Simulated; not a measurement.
Values are calculated unless marked as measured or tabulated.
Ionisation ladder of samarium, from Sm XLV to Sm LXII. Each ion is in the ground configuration listed by NIST, and IE = E(next ion) - E(this ion), with E = 0 for the bare nucleus. Level of theory: scalar-relativistic Kohn-Sham, PBE, spin-unpolarised, spherical densities, point nucleus (a radial shooting solver on a logarithmic mesh with Libxc functionals).

species    configuration  E (hartree)  IE, Delta-SCF (eV)  -e(HOMO) (eV)  HOMO  IE, NIST (eV)    kind  error (eV)
Sm XLV              [Ar]   -8719.4228              3721.5         3673.0    3p           3669  theory       +52.5
Sm XLVI     [Ne] 3s2 3p5   -8582.6604              3822.3         3773.4    3p           3766  theory       +56.3
Sm XLVII    [Ne] 3s2 3p4   -8442.1930              3923.7         3874.5    3p           3873  theory       +50.7
Sm XLVIII   [Ne] 3s2 3p3   -8298.0014              4025.4         3975.9    3p           3971  theory       +54.4
Sm XLIX     [Ne] 3s2 3p2   -8150.0708              4127.4         4077.8    3p           4227  theory       -99.6
Sm L        [Ne] 3s2 3p1   -7998.3921              4229.4         4179.7    3p           4337  theory      -107.6
Sm LI           [Ne] 3s2   -7842.9649              4567.2         4519.4    3s           4548  theory       +19.2
Sm LII          [Ne] 3s1   -7675.1246              4665.1         4616.9    3s           4655  theory       +10.1
Sm LIII             [Ne]   -7503.6856             10700.4        10564.7    2p          10494  theory      +206.4
Sm LIV      [He] 2s2 2p5   -7110.4539             10981.1        10844.2    2p          10762  theory      +219.1
Sm LV       [He] 2s2 2p4   -6706.9041             11263.8        11125.8    2p          11060  theory      +203.8
Sm LVI      [He] 2s2 2p3   -6292.9660             11548.1        11409.1    2p          11337  theory      +211.1
Sm LVII     [He] 2s2 2p2   -5868.5827             11833.3        11693.7    2p          12264  theory      -430.7
Sm LVIII    [He] 2s2 2p1   -5433.7178             12118.7        11978.9    2p          12588  theory      -469.3
Sm LIX          [He] 2s2   -4988.3642             13038.2        12919.4    2s          12992  theory       +46.2
Sm LX           [He] 2s1   -4509.2200             13273.8        13159.1    2s        13262.9  theory       +11.0
Sm LXI              [He]   -4021.4157               54238          53729    1s        53986.1  theory      +252.2
Sm LXII              1s1   -2028.1926               55190          54740    1s        55214.3  theory       -24.4

Reference values: NIST Atomic Spectra Database (exp. = measured, semi-emp. = semi-empirical, theory = theoretical value adopted there). The ionisation energy per charge of the ion left behind rises most, in proportion, at Sm LXI ([He]), from 221.23 to 889.15 eV. Spin polarisation and multiplet splitting are left out, so open shells lie too high by an amount that depends on their filling. Spin-orbit splitting is averaged out at the scalar-relativistic level. Nuclear size, the Breit interaction and QED, all absent here, shift the 1s and 2s values of heavy ions.

Beside tabulated values, note that spin-unpolarised runs miss the spin-polarisation part of the exchange energy of open shells.

Cost: 18 timed runs behind this took 0.02 to 0.07 s of wall time each (median 0.04 s), on one thread (processor not recorded).
